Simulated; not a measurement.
Values are calculated unless marked as measured or tabulated.
Cf XLI, configuration [Kr] 4d10 4f12.

Code: a radial shooting solver on a logarithmic mesh with Libxc functionals. Model: scalar-relativistic Kohn-Sham, LDA (Slater exchange, VWN5 correlation), spin-polarised, spherical densities, finite nucleus; open shells are filled with parallel spins first (spin-orbit coupling, left out, can overturn this in heavy ions); Fermi nuclear charge, rms radius 5.84 fm (estimated from 0.836 A^(1/3) + 0.57 fm).

Energy parts (eV):
| part | energy |
|---|---|
| total | -871617.73 |
| kinetic | 1057394.53 |
| electron-nucleus | -2147246.59 |
| Hartree | 230612.17 |
| exchange-correlation | -12377.84 |

Orbitals (lengths in bohr, moments of r in powers of bohr; r(max) is where P^2 peaks):
orbital	occ.	eigenvalue (eV)	r(max)
1s down	1	-136869.5	0.007219
1s up	1	-136869.5	0.007219
2s up	1	-27412.37	0.04372
2s down	1	-27412.19	0.04372
2p up	3	-22526.59	0.03806
2p down	3	-22526.41	0.03806
3s up	1	-8111.845	0.1242
3s down	1	-8108.936	0.1241
3p up	3	-6772.587	0.1284
3p down	3	-6769.468	0.1284
3d up	5	-5724.211	0.1052
3d down	5	-5721.708	0.1051
4s up	1	-3121.690	0.2732
4s down	1	-3117.565	0.2732
4p up	3	-2673.264	0.2937
4p down	3	-2669.454	0.2937
4d up	5	-2267.875	0.2940
4d down	5	-2264.133	0.2941
4f up	7	-1864.555	0.2479
4f down	5	-1860.259	0.2480

The highest occupied level is 4f down at -1860.3 eV. Spin moment in Bohr magnetons: 2. Summed over all electrons, <r^2> = 3.528 bohr^2, which gives a Langevin (diamagnetic) susceptibility term of -2.79 x 10^-6 cm^3/mol. The density falls to 0.001 e/bohr^3 at r = 0.97 bohr. The electron density at the nucleus is 1.141e+07 e/bohr^3 (large components only). The spin density at the nucleus is -57.36 e/bohr^3 (1s -0.02, 2s -16.36, 3s -95.61, 4s 54.62). For comparison, the ionisation energy in NIST's Atomic Spectra Database is 1790 eV (theoretical). In exact Kohn-Sham theory the highest level is minus the ionisation energy, but local and semilocal functionals leave it too shallow, through self-interaction and a potential that decays too fast; potentials with the right tail come closer.

The run behind this took 0.22 s of wall time on one thread (processor not recorded).
